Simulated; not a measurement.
The uranium ion U4+, configuration [Rn] 6d2 (not the ground configuration). All-electron calculation, Dirac Kohn-Sham, revPBE, spin-unpolarised, spherical densities, point nucleus; open shells fill j = l - 1/2 first. Program: a radial shooting solver on a logarithmic mesh with Libxc functionals.

Radial electron density D(r) = 4 pi r^2 rho(r):

```
   r/bohr * D(r) (the largest magnitude, 178, reaches the edge; | marks zero)
 0.002448 |                    *
 0.002849 |                       *
 0.003317 |                           *
 0.003862 |                              *
 0.004496 |                                  *
 0.005192 |                                     *
 0.006044 |                                        *
 0.007037 |                                          *
 0.008192 |                                           *
 0.009537 |                                           *
   0.0111 |                                          *
  0.01282 |                                        *
  0.01493 |                                       *
  0.01738 |                                      *
  0.02023 |                                      *
  0.02355 |                                        *
   0.0272 |                                            *
  0.03166 |                                                 *
  0.03686 |                                                     *
  0.04291 |                                                      *
  0.04996 |                                                    *
  0.05816 |                                                *
  0.06716 |                                            *
  0.07819 |                                            *
  0.09102 |                                               *
    0.106 |                                                   *
   0.1234 |                                                    *
   0.1436 |                                               *
   0.1659 |                                       *
   0.1931 |                                 *
   0.2248 |                                *
   0.2617 |                                    *
   0.3046 |                                     *
   0.3518 |                                *
   0.4096 |                        *
   0.4768 |                *
   0.5551 |            *
   0.6462 |           *
   0.7523 |          *
   0.8688 |       *
    1.011 |     *
    1.177 |   *
    1.371 |  *
    1.596 |  *
    1.858 | *
    2.146 |*
    2.498 |*
    2.908 *
    3.385 *
    3.941 *
    4.588 *
    5.298 *
    6.168 *
```

D(r) has 4 maxima, at r = 0.00880, 0.0422, 0.118, 0.290 bohr, and minima at 0.0181, 0.0739, 0.209 bohr, inside which lie 2.08, 10.86, 30.21 electrons.

Timing: the run behind this took 0.19 s of wall time on one thread of Arm Neoverse V2. The host was shared, so the time is rough.
